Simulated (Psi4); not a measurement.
CH, doublet, at a GFN2-xTB geometry.

Here is a job for Psi4.
```
memory 2 GB

molecule {
0 2
  C    -0.00000000   -0.00000000   -0.15909141
  H     0.00000000    0.00000000    0.95454846
}

set basis def2-svpd
set reference uks

energy('b3lyp')
print_variables()
```

Task: What does this run give for the number of basis functions, nuclear repulsion energy?

Result: 
```
Quantity                      Result
-------------------------  ---------
number of basis functions         28
nuclear repulsion energy   2.8511 Eh
```

Neither value depends on the state on which the SCF converges: the first follows from the elements and the basis set, the second from the nuclear charges and the geometry.
